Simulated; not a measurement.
A short molecular-dynamics run on Au(CO)(SMe) (C2H3AuOS).

```yaml
crystal:
  periodic: [false, false, false]
  atoms:
    - {symbol: Au, position_ang: [0.467491, -0.914160, 1.068521]}
    - {symbol: C, position_ang: [0.411831, -1.013839, 2.994198]}
    - {symbol: O, position_ang: [0.355802, -1.035136, 4.144221]}
    - {symbol: S, position_ang: [0.559284, -0.842492, -1.216707]}
    - {symbol: C, position_ang: [-0.317680, 0.716401, -1.657658]}
    - {symbol: H, position_ang: [-1.373689, 0.702359, -1.327983]}
    - {symbol: H, position_ang: [-0.293623, 0.780053, -2.762780]}
    - {symbol: H, position_ang: [0.190583, 1.606814, -1.241821]}
basis:
  gaussian: {orbitals: def2-SVP}
hamiltonian: {xc: {name: r2SCAN}, dispersion: d3bj}
md: {timestep: 1 fs, n_steps: 30, ensemble: nve, temperature: 700, initial_velocities: maxwell_boltzmann, seed: 56}
scf: {omitted_lower_state_checks: [starts]}
```

```sh
$ dft run in.yaml --threads 2 --pin off --events-out ev --progress --plain --max-ram 4352MiB
```

```json
{"step": "0", "time (fs)": "0.0", "potential energy (eV)": "-18692.1020", "kinetic (eV)": "0.5429", "T (K)": "700", "conserved (eV)": "-18691.5591"}
{"step": "1", "time (fs)": "1.0", "potential energy (eV)": "-18692.0959", "kinetic (eV)": "0.5373", "T (K)": "693", "conserved (eV)": "-18691.5586"}
{"step": "2", "time (fs)": "2.0", "potential energy (eV)": "-18692.0717", "kinetic (eV)": "0.5145", "T (K)": "663", "conserved (eV)": "-18691.5572"}
{"step": "3", "time (fs)": "3.0", "potential energy (eV)": "-18692.0490", "kinetic (eV)": "0.4923", "T (K)": "635", "conserved (eV)": "-18691.5567"}
{"step": "4", "time (fs)": "4.0", "potential energy (eV)": "-18692.0341", "kinetic (eV)": "0.4764", "T (K)": "614", "conserved (eV)": "-18691.5577"}
{"step": "5", "time (fs)": "5.0", "potential energy (eV)": "-18692.0132", "kinetic (eV)": "0.4548", "T (K)": "586", "conserved (eV)": "-18691.5584"}
{"step": "6", "time (fs)": "6.0", "potential energy (eV)": "-18691.9769", "kinetic (eV)": "0.4191", "T (K)": "540", "conserved (eV)": "-18691.5578"}
{"step": "7", "time (fs)": "7.0", "potential energy (eV)": "-18691.9353", "kinetic (eV)": "0.3787", "T (K)": "488", "conserved (eV)": "-18691.5566"}
{"step": "8", "time (fs)": "8.0", "potential energy (eV)": "-18691.9068", "kinetic (eV)": "0.3507", "T (K)": "452", "conserved (eV)": "-18691.5561"}
{"step": "9", "time (fs)": "9.0", "potential energy (eV)": "-18691.8986", "kinetic (eV)": "0.3418", "T (K)": "441", "conserved (eV)": "-18691.5568"}
{"step": "10", "time (fs)": "10.0", "potential energy (eV)": "-18691.9008", "kinetic (eV)": "0.3429", "T (K)": "442", "conserved (eV)": "-18691.5579"}
{"step": "11", "time (fs)": "11.0", "potential energy (eV)": "-18691.8967", "kinetic (eV)": "0.3384", "T (K)": "436", "conserved (eV)": "-18691.5582"}
{"step": "12", "time (fs)": "12.0", "potential energy (eV)": "-18691.8815", "kinetic (eV)": "0.3243", "T (K)": "418", "conserved (eV)": "-18691.5572"}
{"step": "13", "time (fs)": "13.0", "potential energy (eV)": "-18691.8699", "kinetic (eV)": "0.3137", "T (K)": "404", "conserved (eV)": "-18691.5562"}
{"step": "14", "time (fs)": "14.0", "potential energy (eV)": "-18691.8756", "kinetic (eV)": "0.3188", "T (K)": "411", "conserved (eV)": "-18691.5568"}
{"step": "15", "time (fs)": "15.0", "potential energy (eV)": "-18691.8898", "kinetic (eV)": "0.3317", "T (K)": "428", "conserved (eV)": "-18691.5581"}
{"step": "16", "time (fs)": "16.0", "potential energy (eV)": "-18691.8933", "kinetic (eV)": "0.3350", "T (K)": "432", "conserved (eV)": "-18691.5584"}
{"step": "17", "time (fs)": "17.0", "potential energy (eV)": "-18691.8830", "kinetic (eV)": "0.3255", "T (K)": "420", "conserved (eV)": "-18691.5575"}
{"step": "18", "time (fs)": "18.0", "potential energy (eV)": "-18691.8718", "kinetic (eV)": "0.3151", "T (K)": "406", "conserved (eV)": "-18691.5567"}
{"step": "19", "time (fs)": "19.0", "potential energy (eV)": "-18691.8715", "kinetic (eV)": "0.3146", "T (K)": "406", "conserved (eV)": "-18691.5569"}
{"step": "20", "time (fs)": "20.0", "potential energy (eV)": "-18691.8801", "kinetic (eV)": "0.3224", "T (K)": "416", "conserved (eV)": "-18691.5577"}
{"step": "21", "time (fs)": "21.0", "potential energy (eV)": "-18691.8857", "kinetic (eV)": "0.3273", "T (K)": "422", "conserved (eV)": "-18691.5583"}
{"step": "22", "time (fs)": "22.0", "potential energy (eV)": "-18691.8782", "kinetic (eV)": "0.3202", "T (K)": "413", "conserved (eV)": "-18691.5580"}
{"step": "23", "time (fs)": "23.0", "potential energy (eV)": "-18691.8620", "kinetic (eV)": "0.3050", "T (K)": "393", "conserved (eV)": "-18691.5569"}
{"step": "24", "time (fs)": "24.0", "potential energy (eV)": "-18691.8521", "kinetic (eV)": "0.2956", "T (K)": "381", "conserved (eV)": "-18691.5565"}
{"step": "25", "time (fs)": "25.0", "potential energy (eV)": "-18691.8547", "kinetic (eV)": "0.2974", "T (K)": "383", "conserved (eV)": "-18691.5573"}
{"step": "26", "time (fs)": "26.0", "potential energy (eV)": "-18691.8586", "kinetic (eV)": "0.3006", "T (K)": "388", "conserved (eV)": "-18691.5580"}
{"step": "27", "time (fs)": "27.0", "potential energy (eV)": "-18691.8541", "kinetic (eV)": "0.2965", "T (K)": "382", "conserved (eV)": "-18691.5576"}
{"step": "28", "time (fs)": "28.0", "potential energy (eV)": "-18691.8462", "kinetic (eV)": "0.2893", "T (K)": "373", "conserved (eV)": "-18691.5569"}
{"step": "29", "time (fs)": "29.0", "potential energy (eV)": "-18691.8460", "kinetic (eV)": "0.2894", "T (K)": "373", "conserved (eV)": "-18691.5566"}
{"step": "30", "time (fs)": "30.0", "potential energy (eV)": "-18691.8586", "kinetic (eV)": "0.3017", "T (K)": "389", "conserved (eV)": "-18691.5569"}
```

Velocities are drawn at the set temperature; a run this short doesn't reach equilibrium.

In the def2 sets Au takes a core potential; there is no spin–orbit coupling.

Frames (Å, forces in eV/Å):

```xyz
8
time=0.0 fs
Au    0.467   -0.914    1.069    0.001   -0.002    0.006
C     0.412   -1.014    2.994   -0.054   -0.004    0.951
O     0.356   -1.035    4.144    0.056    0.019   -1.127
S     0.559   -0.842   -1.217   -0.074    0.116    0.130
C    -0.318    0.716   -1.658   -0.056    0.101   -0.060
H    -1.374    0.702   -1.328    0.240   -0.009   -0.069
H    -0.294    0.780   -2.763   -0.008   -0.011    0.258
H     0.191    1.607   -1.242   -0.105   -0.209   -0.087
8
time=1.0 fs
Au    0.467   -0.914    1.068   -0.064    0.009   -0.009
C     0.400   -1.012    2.990    0.052   -0.015    0.903
O     0.363   -1.037    4.140   -0.005    0.023   -1.016
S     0.563   -0.846   -1.213   -0.073    0.316    0.026
C    -0.320    0.723   -1.658    0.542    0.054    0.295
H    -1.343    0.699   -1.290   -0.384    0.006    0.070
H    -0.329    0.768   -2.751   -0.007   -0.010   -0.167
H     0.185    1.632   -1.268   -0.061   -0.383   -0.102
8
time=2.0 fs
Au    0.467   -0.914    1.068   -0.129    0.021   -0.017
C     0.388   -1.010    2.987    0.157   -0.022    0.738
O     0.371   -1.039    4.136   -0.065    0.024   -0.794
S     0.567   -0.850   -1.210   -0.063    0.493   -0.080
C    -0.322    0.729   -1.657    0.958   -0.043    0.550
H    -1.316    0.695   -1.252   -0.845    0.023    0.197
H    -0.364    0.756   -2.740   -0.032   -0.022   -0.510
H     0.178    1.654   -1.295    0.019   -0.473   -0.084
8
time=3.0 fs
Au    0.466   -0.913    1.068   -0.193    0.032   -0.017
C     0.376   -1.008    2.985    0.254   -0.026    0.484
O     0.379   -1.041    4.131   -0.117    0.021   -0.488
S     0.571   -0.854   -1.207   -0.046    0.649   -0.187
C    -0.323    0.735   -1.656    0.971   -0.225    0.664
H    -1.297    0.692   -1.211   -0.936    0.057    0.197
H    -0.400    0.744   -2.734   -0.066   -0.045   -0.619
H     0.172    1.671   -1.324    0.133   -0.464   -0.034
8
time=4.0 fs
Au    0.466   -0.913    1.068   -0.256    0.043   -0.013
C     0.364   -1.007    2.983    0.339   -0.026    0.181
O     0.386   -1.042    4.125   -0.158    0.015   -0.137
S     0.576   -0.858   -1.203   -0.026    0.782   -0.294
C    -0.323    0.741   -1.655    0.555   -0.503    0.641
H    -1.287    0.689   -1.169   -0.645    0.120    0.021
H    -0.436    0.731   -2.734   -0.076   -0.064   -0.435
H     0.167    1.684   -1.352    0.267   -0.368    0.035
8
time=5.0 fs
Au    0.466   -0.913    1.068   -0.316    0.052   -0.006
C     0.352   -1.005    2.981    0.410   -0.023   -0.119
O     0.394   -1.044    4.120   -0.187    0.007    0.211
S     0.580   -0.861   -1.200   -0.008    0.896   -0.398
C    -0.323    0.747   -1.653   -0.094   -0.841    0.523
H    -1.283    0.688   -1.126   -0.160    0.205   -0.272
H    -0.473    0.718   -2.739   -0.040   -0.066   -0.043
H     0.164    1.693   -1.380    0.396   -0.230    0.104
8
time=6.0 fs
Au    0.465   -0.913    1.068   -0.376    0.061   -0.001
C     0.341   -1.003    2.979    0.471   -0.020   -0.362
O     0.401   -1.046    4.114   -0.207   -0.002    0.503
S     0.584   -0.864   -1.197    0.003    0.991   -0.497
C    -0.322    0.752   -1.651   -0.710   -1.158    0.377
H    -1.281    0.688   -1.086    0.296    0.290   -0.564
H    -0.510    0.704   -2.744    0.037   -0.047    0.393
H     0.165    1.700   -1.407    0.485   -0.115    0.152
8
time=7.0 fs
Au    0.465   -0.912    1.068   -0.434    0.069   -0.001
C     0.330   -1.002    2.977    0.527   -0.020   -0.504
O     0.409   -1.048    4.109   -0.223   -0.008    0.696
S     0.588   -0.867   -1.194    0.005    1.068   -0.590
C    -0.323    0.756   -1.649   -1.099   -1.365    0.267
H    -1.276    0.691   -1.052    0.585    0.358   -0.760
H    -0.547    0.690   -2.745    0.134   -0.016    0.725
H     0.171    1.706   -1.433    0.506   -0.086    0.166
8
time=8.0 fs
Au    0.464   -0.912    1.068   -0.492    0.075   -0.007
C     0.320   -1.000    2.974    0.586   -0.024   -0.515
O     0.416   -1.050    4.105   -0.244   -0.010    0.764
S     0.592   -0.869   -1.192   -0.002    1.126   -0.673
C    -0.324    0.758   -1.646   -1.169   -1.413    0.219
H    -1.265    0.698   -1.024    0.654    0.397   -0.805
H    -0.583    0.675   -2.739    0.218    0.014    0.868
H     0.182    1.712   -1.457    0.449   -0.166    0.149
8
time=9.0 fs
Au    0.464   -0.912    1.067   -0.548    0.082   -0.020
C     0.310   -0.998    2.971    0.652   -0.033   -0.394
O     0.423   -1.052    4.101   -0.274   -0.006    0.703
S     0.596   -0.871   -1.189   -0.019    1.166   -0.745
C    -0.326    0.760   -1.643   -0.907   -1.317    0.225
H    -1.248    0.708   -1.005    0.501    0.405   -0.676
H    -0.616    0.661   -2.725    0.266    0.033    0.795
H     0.197    1.715   -1.480    0.329   -0.328    0.112
8
time=10.0 fs
Au    0.463   -0.911    1.067   -0.602    0.087   -0.040
C     0.301   -0.996    2.967    0.729   -0.048   -0.163
O     0.429   -1.053    4.097   -0.318    0.004    0.536
S     0.600   -0.873   -1.187   -0.045    1.190   -0.805
C    -0.329    0.761   -1.640   -0.358   -1.143    0.260
H    -1.226    0.722   -0.992    0.155    0.389   -0.377
H    -0.648    0.646   -2.703    0.259    0.030    0.517
H     0.215    1.716   -1.501    0.179   -0.509    0.073
8
time=11.0 fs
Au    0.463   -0.911    1.067   -0.653    0.091   -0.065
C     0.292   -0.995    2.964    0.815   -0.068    0.132
O     0.436   -1.055    4.093   -0.372    0.018    0.304
S     0.604   -0.875   -1.185   -0.080    1.203   -0.851
C    -0.333    0.761   -1.637    0.350   -0.975    0.308
H    -1.203    0.740   -0.982   -0.295    0.365    0.039
H    -0.676    0.633   -2.676    0.194    0.004    0.092
H     0.235    1.711   -1.522    0.041   -0.638    0.040
8
time=12.0 fs
Au    0.462   -0.911    1.067   -0.698    0.094   -0.091
C     0.284   -0.993    2.960    0.903   -0.088    0.439
O     0.442   -1.057    4.090   -0.432    0.034    0.059
S     0.608   -0.876   -1.183   -0.121    1.204   -0.884
C    -0.336    0.760   -1.633    0.992   -0.888    0.381
H    -1.183    0.762   -0.972   -0.685    0.348    0.440
H    -0.703    0.619   -2.648    0.092   -0.036   -0.363
H     0.256    1.701   -1.542   -0.051   -0.667    0.018
8
time=13.0 fs
Au    0.462   -0.911    1.067   -0.737    0.095   -0.115
C     0.276   -0.992    2.957    0.985   -0.108    0.705
O     0.449   -1.059    4.087   -0.490    0.049   -0.150
S     0.612   -0.876   -1.181   -0.165    1.195   -0.901
C    -0.338    0.758   -1.629    1.290   -0.921    0.498
H    -1.169    0.786   -0.958   -0.814    0.336    0.647
H    -0.729    0.605   -2.624    0.004   -0.069   -0.684
H     0.275    1.684   -1.563   -0.073   -0.577    0.002
8
time=15.0 fs
Au    0.460   -0.910    1.067   -0.795    0.091   -0.146
C     0.264   -0.989    2.953    1.098   -0.130    0.952
O     0.460   -1.062    4.080   -0.566    0.065   -0.316
S     0.619   -0.877   -1.179   -0.247    1.140   -0.891
C    -0.339    0.752   -1.620    0.505   -1.251    0.724
H    -1.162    0.845   -0.912   -0.136    0.230    0.215
H    -0.780    0.575   -2.596    0.076   -0.015   -0.510
H     0.313    1.635   -1.603    0.065   -0.130   -0.028
8
time=16.0 fs
Au    0.460   -0.910    1.067   -0.814    0.087   -0.150
C     0.259   -0.988    2.952    1.118   -0.130    0.894
O     0.465   -1.064    4.077   -0.573    0.062   -0.236
S     0.623   -0.876   -1.178   -0.285    1.092   -0.863
C    -0.339    0.748   -1.615   -0.178   -1.388    0.722
H    -1.163    0.878   -0.885    0.358    0.110   -0.192
H    -0.805    0.559   -2.590    0.228    0.068   -0.126
H     0.333    1.608   -1.624    0.144    0.098   -0.049
8
time=17.0 fs
Au    0.459   -0.909    1.066   -0.827    0.080   -0.147
C     0.255   -0.987    2.951    1.111   -0.121    0.717
O     0.470   -1.066    4.073   -0.554    0.052   -0.049
S     0.627   -0.875   -1.178   -0.319    1.030   -0.820
C    -0.339    0.743   -1.609   -0.666   -1.384    0.637
H    -1.161    0.913   -0.859    0.728   -0.031   -0.522
H    -0.828    0.544   -2.586    0.382    0.152    0.253
H     0.354    1.581   -1.645    0.146    0.222   -0.070
8
time=18.0 fs
Au    0.458   -0.909    1.066   -0.835    0.072   -0.140
C     0.252   -0.986    2.952    1.079   -0.105    0.446
O     0.474   -1.067    4.069   -0.514    0.034    0.223
S     0.630   -0.874   -1.178   -0.350    0.954   -0.762
C    -0.340    0.736   -1.602   -0.794   -1.204    0.495
H    -1.151    0.946   -0.838    0.904   -0.166   -0.693
H    -0.848    0.531   -2.579    0.478    0.208    0.510
H     0.376    1.557   -1.667    0.032    0.206   -0.079
8
time=19.0 fs
Au    0.457   -0.909    1.066   -0.838    0.063   -0.132
C     0.250   -0.985    2.952    1.029   -0.083    0.121
O     0.479   -1.069    4.065   -0.458    0.012    0.542
S     0.634   -0.873   -1.178   -0.376    0.865   -0.690
C    -0.341    0.729   -1.595   -0.537   -0.896    0.314
H    -1.133    0.979   -0.824    0.874   -0.265   -0.679
H    -0.863    0.519   -2.567    0.482    0.219    0.590
H     0.399    1.535   -1.690   -0.175    0.085   -0.066
8
time=20.0 fs
Au    0.456   -0.908    1.066   -0.837    0.052   -0.125
C     0.248   -0.984    2.953    0.971   -0.059   -0.206
O     0.482   -1.070    4.062   -0.397   -0.012    0.861
S     0.637   -0.872   -1.178   -0.394    0.765   -0.606
C    -0.342    0.720   -1.588    0.029   -0.559    0.104
H    -1.107    1.008   -0.817    0.659   -0.303   -0.478
H    -0.873    0.510   -2.550    0.380    0.181    0.485
H     0.419    1.513   -1.713   -0.409   -0.064   -0.035
8
time=21.0 fs
Au    0.456   -0.908    1.066   -0.832    0.040   -0.123
C     0.248   -0.983    2.953    0.917   -0.039   -0.477
O     0.486   -1.072    4.059   -0.342   -0.034    1.125
S     0.640   -0.870   -1.178   -0.402    0.657   -0.514
C    -0.344    0.712   -1.581    0.768   -0.290   -0.116
H    -1.074    1.035   -0.813    0.305   -0.267   -0.124
H    -0.879    0.503   -2.528    0.179    0.100    0.225
H     0.436    1.491   -1.736   -0.593   -0.168    0.005
8
time=22.0 fs
Au    0.455   -0.908    1.065   -0.822    0.028   -0.128
C     0.248   -0.983    2.953    0.878   -0.025   -0.645
O     0.490   -1.074    4.057   -0.306   -0.048    1.290
S     0.643   -0.868   -1.179   -0.396    0.541   -0.417
C    -0.345    0.703   -1.574    1.490   -0.140   -0.311
H    -1.038    1.060   -0.812   -0.090   -0.171    0.295
H    -0.884    0.496   -2.503   -0.086   -0.006   -0.118
H     0.448    1.467   -1.760   -0.670   -0.179    0.034
8
time=23.0 fs
Au    0.454   -0.907    1.065   -0.807    0.017   -0.139
C     0.249   -0.982    2.953    0.862   -0.023   -0.676
O     0.493   -1.075    4.056   -0.295   -0.052    1.324
S     0.646   -0.866   -1.179   -0.374    0.419   -0.321
C    -0.345    0.694   -1.567    1.964   -0.092   -0.432
H    -1.003    1.082   -0.807   -0.389   -0.077    0.626
H    -0.890    0.489   -2.480   -0.348   -0.107   -0.419
H     0.453    1.442   -1.783   -0.614   -0.085    0.037
8
time=24.0 fs
Au    0.453   -0.907    1.065   -0.787    0.007   -0.156
C     0.250   -0.981    2.952    0.870   -0.033   -0.566
O     0.496   -1.077    4.055   -0.311   -0.044    1.222
S     0.649   -0.863   -1.180   -0.333    0.289   -0.228
C    -0.343    0.685   -1.561    1.995   -0.081   -0.452
H    -0.972    1.104   -0.796   -0.478   -0.071    0.716
H    -0.899    0.482   -2.461   -0.520   -0.168   -0.542
H     0.452    1.416   -1.806   -0.435    0.102    0.005
8
time=25.0 fs
Au    0.451   -0.907    1.065   -0.761   -0.003   -0.177
C     0.252   -0.980    2.951    0.898   -0.054   -0.336
O     0.499   -1.079    4.055   -0.352   -0.025    1.006
S     0.652   -0.861   -1.181   -0.274    0.151   -0.142
C    -0.339    0.675   -1.555    1.562   -0.043   -0.404
H    -0.945    1.125   -0.779   -0.350   -0.197    0.525
H    -0.912    0.472   -2.447   -0.540   -0.168   -0.414
H     0.447    1.390   -1.829   -0.183    0.339   -0.058
8
time=26.0 fs
Au    0.450   -0.906    1.065   -0.731   -0.012   -0.201
C     0.255   -0.980    2.949    0.936   -0.084   -0.028
O     0.502   -1.080    4.056   -0.406    0.002    0.715
S     0.655   -0.859   -1.182   -0.199    0.008   -0.063
C    -0.335    0.666   -1.549    0.860    0.059   -0.363
H    -0.922    1.145   -0.756   -0.106   -0.413    0.157
H    -0.932    0.461   -2.437   -0.411   -0.116   -0.085
H     0.440    1.368   -1.852    0.056    0.556   -0.130
8
time=27.0 fs
Au    0.449   -0.906    1.064   -0.696   -0.020   -0.224
C     0.259   -0.979    2.947    0.974   -0.116    0.302
O     0.504   -1.082    4.057   -0.462    0.032    0.401
S     0.657   -0.856   -1.183   -0.111   -0.138    0.006
C    -0.329    0.657   -1.543    0.181    0.244   -0.395
H    -0.900    1.160   -0.732    0.129   -0.629   -0.226
H    -0.955    0.449   -2.428   -0.198   -0.039    0.308
H     0.433    1.352   -1.876    0.183    0.668   -0.171
8
time=28.0 fs
Au    0.448   -0.906    1.064   -0.658   -0.029   -0.244
C     0.264   -0.979    2.946    1.000   -0.147    0.600
O     0.506   -1.084    4.059   -0.509    0.060    0.116
S     0.660   -0.854   -1.184   -0.013   -0.283    0.068
C    -0.324    0.648   -1.538   -0.260    0.517   -0.526
H    -0.877    1.170   -0.710    0.277   -0.771   -0.503
H    -0.979    0.437   -2.416    0.019    0.031    0.633
H     0.429    1.341   -1.903    0.144    0.623   -0.144
8
time=30.0 fs
Au    0.446   -0.905    1.064   -0.571   -0.048   -0.263
C     0.275   -0.978    2.945    0.981   -0.187    0.930
O     0.510   -1.087    4.062   -0.538    0.096   -0.210
S     0.665   -0.849   -1.185    0.203   -0.562    0.162
C    -0.314    0.632   -1.529   -0.293    1.122   -1.011
H    -0.821    1.166   -0.682    0.242   -0.697   -0.530
H    -1.027    0.413   -2.372    0.237    0.085    0.823
H     0.422    1.337   -1.958   -0.261    0.192    0.099
```

Hardware: 2 threads of AMD EPYC 7R43 on a shared host. Wall time 2.3 min.
